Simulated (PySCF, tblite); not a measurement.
Species: C₆H₅BrN₂.
SMILES: `C#CCn1cnc(Br)c1`

Jobs on this species (14 atoms, 90 electrons) with PySCF (density fitting) and tblite. Hardware of each: Intel Xeon 6975P-C, one thread, on a shared host. Other jobs ran on the host; a repeat could differ by tens of per cent or more.

| level and settings | work | basis functions | SCF cycles | wall time |
| --- | --- | --- | --- | --- |
| GFN2-xTB | Hessian by finite differences | – | – | – |
| PBE0/pcSseg-1 | shieldings, ring-centre shieldings, charges and field gradients | 202 | ? | ? |
| wB97X-D/def2-SVPD | 8 singlets by full TDDFT, 3 Tamm–Dancoff triplets, polarisability | 241 | 13 | 81 s |

**Question.** Fill in the missing figures.

**Answer.** 
- PBE0/pcSseg-1; shieldings, ring-centre shieldings, charges and field gradients: 35 s, 13 SCF cycles

Compound: C7H9GeN.
SMILES: `C#C[CH2][Ge@H]1[CH2][C@H](C#N)[CH2]1`

Jobs on this species (18 atoms, 90 electrons) with PySCF (density fitting) and tblite. Hardware of each: an Intel Xeon at 2.50 GHz with one thread, no GPU, on a shared host. The host was shared with other jobs, so the times are rough.

```
level and settings                                                             work  basis functions  SCF cycles  wall time
          GFN2-xTB                                                L-BFGS relaxation                –           –          –
          GFN2-xTB                                    Hessian by finite differences                –           –          –
     PBE0/pcSseg-1  shieldings, ring-centre shieldings, charges and field gradients              222          13    2.2 min
```

Problem. Fill in the missing figures.

Solution. 

Species: C3H8BrOSi (doublet state).
SMILES: `C[CH]CO[SiH2]Br`

Jobs on this species (14 atoms, 83 electrons) with PySCF (density fitting) and tblite. Hardware of each: Intel Xeon at 2.70 GHz, one thread, no GPU, shared host. Times come from a shared host and carry two figures at best.

```tsv
level and settings	work	basis functions	SCF cycles	wall time
GFN2-xTB	Hessian by finite differences	–	–	–
UKS B3LYP, def2-TZVP with a decontracted core on Br, pcH-1 on C H O Si, non-relativistic, mean-field spin-orbit, GIAO	unrestricted SCF, g, hyperfine, density and orbital grids written	301	?	?
GFN2-xTB	L-BFGS relaxation	–	–	–
```

Fill in the missing figures.

- UKS B3LYP, def2-TZVP with a decontracted core on Br, pcH-1 on C H O Si, non-relativistic, mean-field spin-orbit, GIAO; unrestricted SCF, g, hyperfine, density and orbital grids written: 3.2 min, 13 SCF cycles

Species: C3H12BrPSi3.
SMILES: `P[Si@H]([SiH2][C@H]1CC[SiH2]1)Br`

Jobs on this species (20 atoms, 122 electrons) with PySCF (density fitting) and tblite. Hardware of each: one thread of an Intel Xeon at 2.50 GHz (shared host). The host was shared with other jobs, so the times are rough.

```
level and settings                                                             work  basis functions  SCF cycles  wall time
     PBE0/pcSseg-1  shieldings, ring-centre shieldings, charges and field gradients              248           ?          ?
          GFN2-xTB                                                L-BFGS relaxation                –           –          –
          GFN2-xTB                                    Hessian by finite differences                –           –          –
```

Q: Fill in the missing figures.

A: 
- PBE0/pcSseg-1; shieldings, ring-centre shieldings, charges and field gradients: 2.8 min, 12 SCF cycles
